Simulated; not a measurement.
Program: an electronic-structure code. Geometries: PBE0-D4/def2-TZVP. ΔE: electronic, gas phase. CCSD(T)/CBS is the MP2 limit (def2-TZVPP, def2-QZVPP) plus CCSD(T) − MP2 in def2-TZVPP, frozen cores. This one scheme is used for every species. DFT in def2-TZVPP.

Reaction (cleavage of the Si–B bond): `B[Si@@H]1C[C@H]1F` + H–F → `F[C@H]1C[Si@@H]1F` + BH₃

`B[Si@@H]1C[C@H]1F`:

Z-matrix (Å, degrees):
```
Si
C 1 1.905
C 1 1.924 2 45.4
B 1 1.949 2 118.9 3 -97.6
H 1 1.479 2 111.6 3 99.7
H 2 1.086 1 113.4 3 -109.0
H 2 1.084 1 119.4 3 111.0
F 3 1.365 1 118.5 2 108.6
H 3 1.085 1 118.5 2 -111.1
H 4 1.194 1 123.8 2 -160.0
H 4 1.196 1 117.4 2 21.6
```

H–F:

Z-matrix (Å, degrees):
```
F
H 1 0.920
```

`F[C@H]1C[Si@@H]1F`:

```xyz
9

F     0.344    1.745    1.083
C     0.068    0.946    0.004
C     0.881   -0.364   -0.113
Si   -0.930   -0.598    0.041
F    -1.846   -0.974   -1.206
H     0.063    1.530   -0.915
H     1.517   -0.486   -0.984
H     1.392   -0.629    0.814
H    -1.488   -1.171    1.276
```

BH₃:

```xyz
4

B     0.000    0.000    0.000
H     0.838   -0.017   -0.850
H    -0.950    0.713   -0.113
H     0.112   -0.696    0.963
```

Is it downhill or uphill in electronic energy at CCSD(T)/CBS, and by how much? (Estimate.)

The calculation gave: Downhill: ΔE = -26.7 kcal/mol.

What do these levels give: PBE-D4, B2PLYP, HF/def2-TZVPP, HF/def2-QZVPP, HF/CBS(def2), MP2/CBS(def2)? (Best estimate.)

The program gave: PBE-D4 -19.1, B2PLYP -28.6, HF/def2-TZVPP -38.6, HF/def2-QZVPP -39.1, HF/CBS(def2) -39.2, MP2/CBS(def2) -28.0 kcal/mol.

Largest T1 diagnostic among the species: 0.017.

In def2-TZVPP, CCSD(T) changes the Hartree–Fock value by +12.0 kcal/mol (the triples alone add +2.2 kcal/mol) and MP2 changes it by +10.7 kcal/mol. The D4 term adds +1.2 kcal/mol with B3LYP and +0.7 kcal/mol with PBE0; it sums over pairs of atoms, weighted by their polarisabilities, and B3LYP, whose exchange is more repulsive, gets the larger term. From PBE to PBE0 (25 % exact exchange), in def2-TZVPP and without D4, ΔE moves by −3.5 kcal/mol.

B3LYP here is the variant with VWN-RPA as its local correlation; programs differ in this.

Wall times of runs on species here (2 to 11 atoms): PBE0-D4/def2-TZVPP single point (4 runs), 0.15 to 4 s each on 2 to 4 threads; PBE-D4/def2-TZVPP single point (4 runs), 0.2 to 3.6 s each on 2 to 4 threads; CCSD(T)/def2-QZVPP single point (2 runs), 0.75 to 4.6 s each on 2 threads; PBE0-D4/def2-TZVP relaxation (4 runs), 0.76 to 36 s each on 2 to 4 threads; MP2/def2-QZVPP single point (2 runs), 22 to 27 s each on 2 to 4 threads; CCSD(T)/def2-TZVPP single point (4 runs), 0.25 s to 2.9 min each on 2 to 4 threads. The processor was Arm Neoverse V1 (where recorded). Some hosts were shared, so the times are rough. The program was a development build.
